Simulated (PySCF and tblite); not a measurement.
Values are calculated unless marked as measured or tabulated.
C5H4O3, numbered as in [O:1]=[C:2]([OH:3])[c:4]1[cH:5][cH:6][cH:7][o:8]1.

Conformers came from 90 starts (ETKDG and KDG, MMFF94s, GFN2-xTB); geometries are GFN2-xTB. Energies: PBE0-D3(BJ)/pcSseg-1 (IEF-PCM, chloroform), with GFN2-xTB thermal terms (modes under about 100 cm⁻¹ blended into free rotors). Symmetry numbers and mirror images are counted. Conformers within 3 kcal/mol (GFN2-xTB free energy) were kept, 10 at most. Programs: PySCF with density fitting and tblite.

Torsions listed: O1–C2–O3–H3, O3–C2–C4–O8.

| conformer | shape | symmetry | dipole D |
| --- | --- | --- | --- |
| 1 | 0°, 180° | Cs | 3.50 |
| 2 | 0°, 0° | Cs | 2.63 |

Q: Which of these conformers is the most populated at 298.15 K, and with what share?

A: Conformer 2, about 59 %. The lead over the next is within the error of the method.

Q: Give the DFT energies and free energies relative to the lowest, and all weights.

A: 
```
conformer     shape  E(DFT) kcal/mol  G(298.15 K) kcal/mol  weight %
        1  0°, 180°             0.22                  0.22      40.8
        2    0°, 0°             0.00                  0.00      59.2
```

Q: How does its share change from 250 K to 373.15 K?

A: From 61 % to 57 %; the mixing entropy goes from 1.33 to 1.35 cal/(mol K).

The minima are those of GFN2-xTB; planar forms about aryl–S or allylic bonds may be saddles in DFT.


Conformer gaps in pcSseg-1 on xTB geometries can be 2 kcal/mol off for S=O, P=O and other polar bonds.

Time and hardware: the run behind this (12 atoms in its input) took 67 s of wall time on one thread of Arm Neoverse N1. The host was shared with other jobs.
